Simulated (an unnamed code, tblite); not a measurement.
Spin states of [Ni(dmso-O)(NH3)5]2+ (C2H21N5NiOS²⁺), formally d⁸, each relaxed with r2SCAN-D4/def2-SVP in the unnamed code. Electronic energies in the gas phase.

The 6-31G sets use Cartesian d functions. The xTB rows come from tblite. LC-ωPBE has ω = 0.4 bohr⁻¹. B3LYP takes the VWN-RPA correlation. Correlated methods freeze 18 core orbitals; core or outer-core shells of Ni are correlated, in sets that lack core-valence functions. Single mean-field runs in def2-TZVP are fitted with def2-universal-jkfit. In the singlet geometry the species has come apart into loosely held pieces.

Singlet geometry:

```xyz
31

Ni   -1.118   -0.253   -1.234
O     1.577    0.598    1.009
S     2.836    1.244    1.662
C     4.205    0.169    1.192
C     2.722    0.820    3.412
H     5.118    0.525    1.693
H     3.974   -0.868    1.480
H     4.326    0.260    0.104
H     2.610   -0.269    3.521
H     1.848    1.350    3.815
H     3.631    1.178    3.919
N    -3.559   -0.172   -0.240
H    -3.797    0.726    0.194
H    -3.770   -0.849    0.501
H    -4.323   -0.316   -0.909
N    -0.497    1.417   -0.496
H    -1.187    1.852    0.127
H    -0.255    2.138   -1.183
H     0.376    1.273    0.086
N    -1.527   -1.989   -2.032
H    -0.682   -2.511   -2.295
H    -2.102   -1.983   -2.881
H    -2.038   -2.596   -1.380
N    -0.357   -1.152    0.299
H    -0.105   -2.137    0.172
H    -1.011   -1.137    1.090
H     0.512   -0.673    0.645
N    -1.753    0.684   -2.819
H    -2.516    0.220   -3.323
H    -1.017    0.836   -3.522
H    -2.122    1.617   -2.605
```

Triplet geometry:

Cartesian coordinates in Å:
```
Ni 0.588 0.882 0.243
O -0.842 -0.628 -0.059
S -0.699 -2.082 -0.614
C -1.812 -2.154 -2.031
C -1.636 -3.108 0.534
H -1.854 -3.192 -2.396
H -2.808 -1.803 -1.722
H -1.392 -1.511 -2.817
H -2.640 -2.675 0.661
H -1.092 -3.127 1.488
H -1.693 -4.130 0.128
N 1.887 2.537 0.604
H 2.720 2.326 1.163
H 1.434 3.307 1.108
H 2.254 2.973 -0.247
N 1.220 -0.160 2.001
H 1.438 0.409 2.826
H 2.016 -0.800 1.915
H 0.436 -0.754 2.288
N -0.260 1.802 -1.488
H -1.152 1.318 -1.632
H 0.233 1.722 -2.382
H -0.499 2.796 -1.420
N -1.024 1.709 1.379
H -1.433 2.599 1.079
H -0.905 1.812 2.392
H -1.770 1.014 1.262
N 2.098 -0.118 -0.902
H 2.200 0.196 -1.872
H 1.944 -1.129 -0.978
H 3.042 -0.031 -0.512
```

Run but left out: HF/6-31G (singlet: restricted singlet, unstable in another Hartree–Fock run and untested here); HF/def2-TZVP, MP2/def2-TZVP (singlet: restricted singlet, unstable towards broken spin symmetry).

Only these spin states were relaxed. The singlet has fallen apart into loose fragments. The triplet has other bonds than the singlet, so the gap mixes isomer and spin.

```csv
level,triplet − singlet (kcal/mol),lowest of these,remarks
GFN1-xTB,3.2,singlet,–
r2SCAN-D4/def2-TZVP,-21.3,triplet,restricted SCF unstable in HF (singlet)
r2SCANh-D4/def2-TZVP,-27.2,triplet,restricted SCF unstable in HF (singlet)
B3LYP-D4/6-31G,-20.3,triplet,restricted SCF unstable in HF (singlet)
PBE0-D4/def2-TZVP,-22.7,triplet,restricted SCF unstable in HF (singlet)
```

Q: Estimate the rows for GFN2-xTB, PBE-D4/def2-TZVP, B3LYP-D4/def2-TZVP, LC-ωPBE/def2-TZVP, RPA@PBE/def2-TZVP.

A: 
| level | triplet − singlet (kcal/mol) | lowest of these | remarks |
| --- | --- | --- | --- |
| GFN2-xTB | 3.7 | singlet | – |
| PBE-D4/def2-TZVP | -5.3 | triplet | restricted SCF unstable in HF (singlet) |
| B3LYP-D4/def2-TZVP | -19.2 | triplet | restricted SCF unstable in HF (singlet) |
| LC-ωPBE/def2-TZVP | -15.9 | triplet | restricted SCF unstable in HF (singlet) |
| RPA@PBE/def2-TZVP | -16.2 | triplet | restricted SCF unstable in HF (singlet) |

The xTB methods have no term that favours high spin, so they put low spin too low.

Q: How do the metal–ligand distances follow the spin state?

A: 
```
  state  donor atoms  mean metal–ligand distance (Å)  range (Å)  Mulliken spin on the metal (PBE0)
singlet            4                           1.941  1.93–1.95                                  0
triplet            6                           2.132  2.10–2.14                               1.67
```

⟨S²⟩ at PBE0-D4/def2-TZVP: singlet 0.00 (pure 0.00), triplet 2.00 (pure 2.00).

Timing (inputs of 31 atoms), on AMD EPYC 7R13, plus one NVIDIA H100 GPU. For example: PBE0-D4/def2-TZVP single point in the unnamed code (2 runs), 2.8 to 5.5 s each on one NVIDIA H100 GPU, with 2 threads; LC-wPBE/def2-TZVP single point in the unnamed code (2 runs), 3.2 to 5.5 s each on one NVIDIA H100 GPU, with 2 threads; PBE-D4/def2-TZVP single point in the unnamed code (2 runs), 3.2 to 6 s each on one NVIDIA H100 GPU, with 2 threads; r2SCANh-D4/def2-TZVP single point in the unnamed code (2 runs), 3.5 to 6 s each on one NVIDIA H100 GPU, with 2 threads; r2SCAN-D4/def2-SVP relaxation in the unnamed code (2 runs), 92 s to 1.8 min each on one NVIDIA H100 GPU, with 2 threads. The times give a sense of scale, and aren't a controlled comparison. The hosts and some GPUs were shared, and the unnamed code was a development build.
